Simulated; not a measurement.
Results of a calculation; reference values are marked as such.
Correlation energies from several functionals, in hartree. Species: Fr [Rn] 7s1; Ca17+ [He] 2s1; Ar14+ [He] 2s2. Level of theory: non-relativistic Kohn-Sham, PBE, spin-polarised, spherical densities, point nucleus (a radial shooting solver on a logarithmic mesh with Libxc functionals). Every spin shell is full or empty, so the densities are truly spherical. Functionals are evaluated on that one density, not self-consistently.

| functional | Fr | Ca17+ | Ar14+ |
|---|---|---|---|
| PW92 | -9.0781 | -0.29395 | -0.40185 |
| VWN5 | -9.1140 | -0.29493 | -0.40366 |
| PZ | -9.0887 | -0.29381 | -0.40166 |
| PBE | -5.3686 | -0.058761 | -0.10884 |
| LYP | -4.7038 | -0.089405 | -0.13740 |
| PW91 | -5.7561 | -0.081753 | -0.13602 |
| TPSS | -5.3647 | -0.057116 | -0.11100 |
| revTPSS | -5.4103 | -0.059137 | -0.11464 |
| SCAN | -5.3982 | -0.061227 | -0.11493 |
| r2SCAN | -5.4187 | -0.061361 | -0.11537 |
| Tao-Mo | -5.2494 | -0.041487 | -0.087274 |

Run times: 3 timed runs behind this took 0.11 to 0.44 s of wall time each, on one thread (processor not recorded).
